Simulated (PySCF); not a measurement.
Compound: 4-ethylpiperidine, C₇H₁₅N.
SMILES with atom numbers: `[CH3:1][CH2:2][CH:3]1[CH2:4][CH2:5][NH:6][CH2:7][CH2:8]1` (hydrogens: H9, H10, H11 on C1; H12, H13 on C2; H14 on C3; H15, H16 on C4; H17, H18 on C5; H19 on N6; H20, H21 on C7; H22, H23 on C8)

Method: PBE0-D3(BJ)/def2-SVP geometry optimisation, gas phase (PySCF); density fitting, grid level 1; the optimiser is geomeTRIC in internal coordinates, started from a GFN2-xTB structure with every atom displaced at random (about 0.01 Å).

Step 0: E = -8977.3496 eV
```
atom  x, y, z in Å  |  force x, y, z in eV/Å
C1      2.9334    0.2137    0.6213   -2.139   0.897  -0.123
C2      1.8828   -0.6789   -0.0484    0.156   1.224  -0.115
C3      0.5632    0.0376   -0.4206    1.498  -0.629   0.771
C4     -0.1580    0.5117    0.8211   -1.905   0.025  -0.508
C5     -1.5178    1.1537    0.3922    0.378  -0.279   0.822
N6     -2.3553    0.2972   -0.4066    0.159  -0.464   0.021
C7     -1.6289   -0.1755   -1.5771   -0.587  -0.416   0.135
C8     -0.3041   -0.8740   -1.2443   -0.823   0.718  -0.690
H9      3.8515   -0.2832    0.7735    1.474  -0.797   0.188
H10     2.5664    0.5728    1.6005    0.158  -0.062  -0.075
H11     3.0904    1.1113    0.0042    0.219   0.020  -0.018
H12     2.3284   -1.0842   -0.9543    0.101  -0.355  -0.449
H13     1.6410   -1.5035    0.6070   -0.144  -0.723   0.377
H14     0.8117    0.9221   -1.0127    0.127   0.345  -0.333
H15    -0.4024   -0.3579    1.4710    0.231   0.197  -0.025
H16     0.3949    1.2455    1.3989    0.450   0.214   0.268
H17    -2.0841    1.4738    1.2823    0.028   0.029   0.023
H18    -1.3176    2.0618   -0.1874    0.105   0.269  -0.149
H19    -2.6415   -0.5163    0.1552    0.057   0.346  -0.216
H20    -2.3220   -0.8366   -2.1321    0.272   0.023  -0.078
H21    -1.4504    0.7028   -2.2132    0.128   0.081  -0.184
H22     0.1937   -1.1934   -2.1699    0.177   0.039  -0.103
H23    -0.5245   -1.7764   -0.6903   -0.121  -0.702   0.461
```

Step 1: E = -8977.5167 eV
```
atom  x, y, z in Å  |  force x, y, z in eV/Å
C1      2.9136    0.2320    0.6363    0.469  -0.209   0.027
C2      1.9056   -0.6634   -0.0610   -0.093  -0.203   0.042
C3      0.5876    0.0207   -0.4084   -0.259   0.135  -0.103
C4     -0.1923    0.5183    0.8115    0.182   0.074   0.083
C5     -1.5196    1.1594    0.4084   -0.027   0.046  -0.142
N6     -2.3641    0.3226   -0.4223    0.038   0.002   0.045
C7     -1.6543   -0.1957   -1.5745    0.061   0.180   0.012
C8     -0.3297   -0.8774   -1.2419    0.131  -0.189   0.051
H9      3.8936   -0.2793    0.7655   -0.362   0.151  -0.035
H10     2.5761    0.5389    1.6356   -0.032   0.026   0.057
H11     3.1019    1.1463    0.0537    0.002   0.063  -0.032
H12     2.3457   -1.0635   -0.9938   -0.024   0.040   0.067
H13     1.6879   -1.5489    0.5723    0.047   0.103  -0.094
H14     0.8207    0.9129   -1.0273    0.023  -0.047   0.015
H15    -0.3833   -0.3398    1.4833   -0.017   0.001   0.026
H16     0.4120    1.2441    1.3872   -0.088  -0.073  -0.028
H17    -2.0899    1.4715    1.2972   -0.001  -0.011   0.023
H18    -1.3090    2.0863   -0.1609    0.010  -0.032   0.048
H19    -2.7385   -0.4446    0.1305    0.002  -0.060   0.025
H20    -2.3133   -0.8783   -2.1304   -0.056  -0.038  -0.015
H21    -1.4553    0.6589   -2.2499    0.009  -0.042  -0.014
H22     0.1843   -1.1881   -2.1682   -0.016   0.005  -0.013
H23    -0.5289   -1.8088   -0.6723    0.003   0.078  -0.044
```

Task: Estimate the geometry and energy of step 2. (The exact step hangs on the optimiser's Hessian estimate; all steps are aligned on step 1, rigid shifts and turns removed.)

Result: E = -8977.5242 eV, largest force 0.107 eV/Å
```
atom  x, y, z in Å  |  force x, y, z in eV/Å
C1      2.9166    0.2281    0.6357    0.102  -0.034   0.006
C2      1.8978   -0.6608   -0.0602   -0.009  -0.023   0.021
C3      0.5819    0.0277   -0.4111   -0.055   0.031  -0.005
C4     -0.1915    0.5249    0.8127    0.048  -0.005  -0.003
C5     -1.5204    1.1605    0.4085   -0.041   0.007  -0.027
N6     -2.3584    0.3165   -0.4194    0.000   0.004   0.012
C7     -1.6500   -0.1944   -1.5760   -0.021   0.022  -0.009
C8     -0.3255   -0.8779   -1.2445    0.030  -0.045   0.014
H9      3.8800   -0.2921    0.7659   -0.066   0.016  -0.001
H10     2.5802    0.5411    1.6358   -0.011   0.012  -0.006
H11     3.1146    1.1415    0.0509   -0.011  -0.003   0.002
H12     2.3360   -1.0623   -0.9905    0.008   0.009  -0.002
H13     1.6780   -1.5426    0.5703    0.013   0.009  -0.011
H14     0.8191    0.9161   -1.0317    0.014  -0.013   0.007
H15    -0.3834   -0.3324    1.4861   -0.001   0.002   0.002
H16     0.4064    1.2503    1.3894    0.002  -0.011  -0.007
H17    -2.0911    1.4660    1.3000   -0.008  -0.001   0.003
H18    -1.3137    2.0893   -0.1562   -0.001  -0.006   0.006
H19    -2.7225   -0.4574    0.1335    0.022  -0.002  -0.005
H20    -2.3127   -0.8799   -2.1281   -0.012   0.004  -0.002
H21    -1.4533    0.6568   -2.2551    0.000  -0.009   0.006
H22     0.1879   -1.1888   -2.1711    0.003   0.018   0.004
H23    -0.5253   -1.8060   -0.6746   -0.005   0.015  -0.006
```

The energy changes by -0.0075 eV. The first-order estimate −F·Δx gives -0.0122 eV and the mean of the old and new forces, exact on a quadratic surface, -0.0070 eV. The step makes an angle of 72° with the force vector and moves no atom by more than 0.021 Å.

What follows is the cost of the whole optimisation. Hardware: an Arm Neoverse V2 with one thread, shared host with 96 logical CPUs at a one-minute load of 13. Cost: 97 s of wall time, 0.76 GiB resident at most.
